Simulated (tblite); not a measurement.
Compound: C4H15BP2.
Numbering: `[BH3-:1][P@@+:2]([CH3:3])([CH2:4][CH3:5])[CH2:6][PH2:7]` (hydrogens: H8, H9, H10 on B1; H11, H12, H13 on C3; H14, H15 on C4; H16, H17, H18 on C5; H19, H20 on C6; H21, H22 on P7)

Cartesian coordinates in Å at the GFN2-xTB level; atoms count from 1:
```
atom  x, y, z in Å
B1    -1.1205   -1.5023   -1.5887
P2    -0.4799   -0.4823   -0.0970
C3    -1.1713   -0.9427    1.5349
C4     1.3301   -0.5113    0.2634
C5     2.1435   -0.0616   -0.9418
C6    -0.8734    1.3227   -0.1715
P7    -0.1425    2.3477    1.2102
H8    -0.6144   -1.0340   -2.5606
H9    -0.7749   -2.6209   -1.3606
H10   -2.3045   -1.3560   -1.5577
H11   -0.8825   -1.9686    1.7578
H12   -2.2577   -0.8930    1.4777
H13   -0.8130   -0.2759    2.3192
H14    1.5774   -1.5472    0.5137
H15    1.5381    0.1140    1.1394
H16    1.9523    0.9860   -1.1704
H17    3.2090   -0.1806   -0.7534
H18    1.8735   -0.6547   -1.8132
H19   -1.9644    1.3935   -0.1015
H20   -0.5777    1.7090   -1.1502
H21    1.0586    2.6370    0.5658
H22   -0.7163    3.5404    0.7721
```

All values are computed: GFN2-xTB (tblite) harmonic vibrations without scaling, gas phase. The method is semi-empirical: single wavenumbers can be off by several per cent or more. Modes of hydrogen on boron and phosphorus can be 10 to 20 % off. One conformer, not necessarily the lowest.

Harmonic wavenumbers (cm⁻¹): 70.9, 86.0, 108.4, 137.9, 155.7, 156.4, 172.1, 184.5, 195.6, 216.9, 241.4, 289.2, 319.0, 530.6, 633.2, 653.5, 696.3, 723.5, 736.3, 756.0, 772.3, 785.0, 833.5, 869.6, 878.0, 892.6, 982.8, 1013.2, 1044.4, 1075.2, 1087.2, 1136.8, 1149.1, 1208.4, 1212.1, 1217.3, 1253.0, 1310.5, 1392.2, 1405.7, 1419.7, 1432.7, 1437.4, 1491.6, 1495.7, 2273.2, 2333.8, 2417.5, 2424.6, 2437.7, 2905.2, 2920.5, 2939.0, 2944.0, 2981.5, 3007.2, 3008.7, 3015.1, 3024.4, 3035.2.

A = 1978, B = 1266, C = 1026 MHz; mass 136.074 u (most abundant isotopes); point group C1, symmetry number 1.

Task: Zero-point energy?

Result: ½Σν̃ = 38764 cm⁻¹ = 463.72 kJ/mol.

Task: Entropy at 298.15 K, 1 bar (ideal gas, RRHO, classical rotation)?

Result: Translation 170.13, rotation 122.24, vibration 154.69: S = 447.1 J/(mol K).

Task: And Cp and H(298.15 K) − H(0)?

Result: Cp = 190.41 J/(mol K), of which vibrations give 157.15 (their classical limit is 60 R = 498.9); H(298.15 K) − H(0) = 34.71 kJ/mol without the zero-point energy, 24.80 from vibrations.

Task: Which modes carry the vibrational entropy at 298.15 K?

Result: 70.9 cm⁻¹: 17.27; 86.0 cm⁻¹: 15.69; 108.4 cm⁻¹: 13.80; 137.9 cm⁻¹: 11.85; 155.7 cm⁻¹: 10.88; 156.4 cm⁻¹: 10.85 J/(mol K); the other 54 give 74.35 together.

Task: What must be added to the electronic energy to get the Gibbs energy at 298.15 K and 1 bar?

Result: ZPE + [H(298.15 K) − H(0)] − T·S = 463.72 + 34.71 − 133.29 = 365.14 kJ/mol.

Task: How do the functions run with temperature in this model?

Result: 
```tsv
T (K)	S (J/(mol K))	Cp (J/(mol K))	H − H(0) (kJ/mol)	G − H(0) (kJ/mol)	ln q(vib)
50	243.7	59.5	2.06	-10.12	0.33
100	298.0	98.4	6.09	-23.71	1.72
373.15	493.6	225.2	50.31	-133.87	11.09
500	566.9	276.3	82.24	-201.20	15.16
750	693.7	349.3	161.07	-359.22	22.75
1000	801.4	398.6	254.94	-546.46	29.72
```

q(vib) and H(0) count from the zero-point level.

Hindered rotation and anharmonicity are outside this model. Other conformers, if any are populated, would add a mixing term that is left out. The structure is chiral; the term R ln 2 for an equal mix with its mirror image is left out.

Run time: the GFN2-xTB harmonic vibrations run behind this (22 atoms in its input) took 1.5 s (wall time) on one thread of Arm Neoverse N1. The host was shared with other jobs, which can slow a run.
